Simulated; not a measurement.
The cobalt ion Co+, 26 electrons, occupied as [Ne] 3s1 3p6 3d8 4p1 (not the ground configuration).

Method: non-relativistic Kohn-Sham, PBE, spin-unpolarised, spherical densities, point nucleus; computed with a radial shooting solver on a logarithmic mesh with Libxc functionals.

Energy parts (hartree):
part                       energy
total                 -1378.50917
kinetic                1377.47337
electron-nucleus      -3275.37805
Hartree                 577.76031
exchange-correlation    -58.36481

Orbitals (lengths in bohr, moments of r in powers of bohr; <r^-3> diverges for s and p1/2; r(90%) holds 90 % of the orbital's charge):
orbital,occ.,eigenvalue (hartree),<r>,r(90%),<r^2>,<r^-3>
1s,2,-276.7751,0.05690,0.101,0.004341,-
2s,2,-32.89249,0.2586,0.400,0.07887,-
2p,6,-28.62651,0.2261,0.370,0.06271,528.7
3s,1,-4.09531,0.7819,1.17,0.7056,-
3p,6,-2.81623,0.8175,1.26,0.7880,66.35
3d,8,-0.72204,1.014,1.76,1.349,6.169
4s,0,-0.49867,2.603,3.90,7.765,-
4p,1,-0.30331,3.286,4.99,12.48,3.534
4d,0,-0.10865,5.983,9.03,41.20,0.1624

The highest occupied level is 4p at -8.254 eV. The configuration is held as typed, so some empty levels lie below it. The density falls to 0.001 e/bohr^3 at r = 4.12 bohr. Summed over all electrons, <r^2> = 29.25 bohr^2, which gives a Langevin (diamagnetic) susceptibility term of -23.2 x 10^-6 cm^3/mol. The electron density at the nucleus is 1.33e+04 e/bohr^3. Virial ratio -V/T = 2.00075.

The calculation behind this took 0.08 s of wall time on one thread (processor not recorded).
